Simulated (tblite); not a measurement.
Species: C3H7BrSi2.
SMILES with atom numbers: `[CH:1]#[C:2][Si@H:3]([SiH3:4])[CH2:5][Br:6]` (hydrogens: H7 on C1; H8 on Si3; H9, H10, H11 on Si4; H12, H13 on C5)

Structure used (GFN2-xTB), in Å, numbered top down from 1:
```
atom  x, y, z in Å
C1    -1.470    2.494   -0.828
C2    -0.980    1.550   -0.267
Si3   -0.171    0.114    0.583
Si4    2.107   -0.076    0.178
C5    -1.129   -1.384   -0.155
Br6   -0.599   -3.021    0.778
H7    -1.911    3.318   -1.313
H8    -0.600    0.182    1.991
H9     2.869    0.155    1.406
H10    2.464   -1.399   -0.338
H11    2.532    0.920   -0.810
H12   -2.206   -1.302   -0.036
H13   -0.910   -1.551   -1.207
```

Level: GFN2-xTB in tblite, geometry and Hessian alike; calculated harmonic values, unscaled, isolated species. Errors from tens to a few hundred cm⁻¹ against measured bands are possible. Modes of hydrogen on silicon can be 10 to 20 % off. One conformer, not necessarily the lowest. The optimisation stopped once no atom felt more than 0.01 eV/Å.

Lowest wavenumbers of the output (negative numbers stand for imaginary wavenumbers):
```
mode    cm-1
  1     -29.7
  2      47.6
  3      74.1
  4      76.9
  5     131.3
  6     166.5
  7     247.8
  8     267.5
  9     424.6
 10     452.5
 11     459.5
 12     565.8
 13     596.9
 14     624.0
 15     675.1
```

Is this structure a minimum?

Not by this Hessian. 1 mode is imaginary beyond 20i (30i cm⁻¹), so at this level the point lies at or near a first-order saddle. The curvature is small, so loose convergence or finite differences may be the whole cause.

Which atoms move in the imaginary mode?

30i: H9 (Si–H hydrogen) 35 %, H10 (Si–H hydrogen) 31 %, H11 (Si–H hydrogen) 30 %. These are shares of the mass-weighted motion.

What is the remedy?

Step along that mode in both directions, optimise again with tighter thresholds and repeat the frequencies. The zero-point energy of this point (48.8 kcal/mol) counts the 32 real modes alone, and thermal corrections from it aren't those of a minimum.

The run took 0.74 s wall on an Arm Neoverse N1 with one thread, shared host. This covers the Hessian and the dipole derivatives.
